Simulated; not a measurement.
Values are calculated unless marked as measured or tabulated.
Ac+, configuration [Rn] 7s2. Code: a radial shooting solver on a logarithmic mesh with Libxc functionals. Model: Dirac Kohn-Sham, exchange-only PBE, spin-unpolarised, spherical densities, finite nucleus; Fermi nuclear charge, rms radius 5.6697 fm.

Radial electron density D(r) = 4 pi r^2 rho(r):

```
   r/bohr * D(r) (the largest magnitude, 170, reaches the edge; | marks zero)
 0.001715 |            *
 0.002362 |                 *
 0.003253 |                        *
 0.004479 |                                *
 0.006169 |                                       *
 0.008427 |                                           *
  0.01161 |                                          *
  0.01598 |                                      *
  0.02201 |                                       *
  0.03031 |                                              *
  0.04141 |                                                      *
  0.05702 |                                                  *
  0.07853 |                                           *
   0.1081 |                                                  *
   0.1489 |                                               *
   0.2035 |                                *
   0.2802 |                                    *
   0.3859 |                              *
   0.5314 |              *
   0.7318 |          *
    1.008 |      *
    1.377 |  *
    1.896 | *
    2.611 |*
    3.596 *
    4.952 *
    6.765 *
    9.316 *
```

D(r) has 4 maxima, at r = 0.00935, 0.0441, 0.123, 0.308 bohr, and minima at 0.0189, 0.0779, 0.220 bohr, inside which lie 2.05, 10.93, 30.19 electrons.

The calculation behind this took 0.18 s of wall time on one thread of Arm Neoverse V2. The host was shared with other jobs, which can slow a run.
